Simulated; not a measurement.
Reactions of C4H7Cl, SMILES `CC=CCCl`.

Gas-phase electronic energies from the program, PBE0-D4/def2-TZVP geometries. CBS: MP2 limit from def2 TZ/QZ plus the TZ coupled-cluster correction, frozen cores. This one scheme is used for every species. Double bonds are as drawn, so ΔE can hold a change between cis and trans. Functionals use def2-TZVPP. Elements past krypton have def2 core potentials. For Sn outer-core shells are correlated without core-valence functions, which leaves a few kJ/mol of doubt a bond. Each species was taken in one conformer, which may not be the lowest.

```csv
reaction,CCSD/CBS(def2) (kcal/mol),r2SCAN-D4 (kcal/mol),HF/CBS(def2) (kcal/mol),PBE0-D4 (kcal/mol)
`C/C=C/CCl` + `FC1O[SiH2]1` → `FC1(CCl)O[SiH2]1` + propene,-1.1,-1.2,-0.3,-0.6
`C/C=C/CCl` + `[AlH2][SH]` → `C/C=C\[S][AlH2]` + `CCl`,6.6,3.5,12.0,3.5
`C/C=C/CCl` + difluoromethane → `C/C=C/C(F)F` + `CCl`,-2.5,-3.1,-2.8,-2.4
`C/C=C/CCl` + `CBC` → `CB(C)CCl` + propene,-8.0,-8.2,-5.9,-7.8
`C/C=C/CCl` + `[NH2][Sn][OH]` → `C[O][Sn][NH2]` + `C=CCCl`,16.2,16.0,14.7,16.4
`C/C=C/CCl` + `N[SiH2]CCl` → `CN[SiH2]CCl` + `C=CCCl`,12.4,13.2,11.7,12.7
```

**Question.** Give the CCSD(T)/CBS values in the same order. (Estimate.)

**Answer.** The program gave: -1.3, 5.2, -2.3, -8.3, 16.1, 12.5 kcal/mol.

Largest T1 diagnostic: 0.017, for `C[O][Sn][NH2]`.

Wall-clock times of runs on species here (5 to 13 atoms): PBE0-D4/def2-TZVPP single point (16 runs), 0.45 to 4 s each; PBE0-D4/def2-TZVP vibrational analysis (12 runs), 7 s to 2.9 min each. They ran on 2 to 4 threads of various Arm Neoverse and Intel Xeon processors (where recorded). Some hosts were shared with other jobs. The program was a development build.
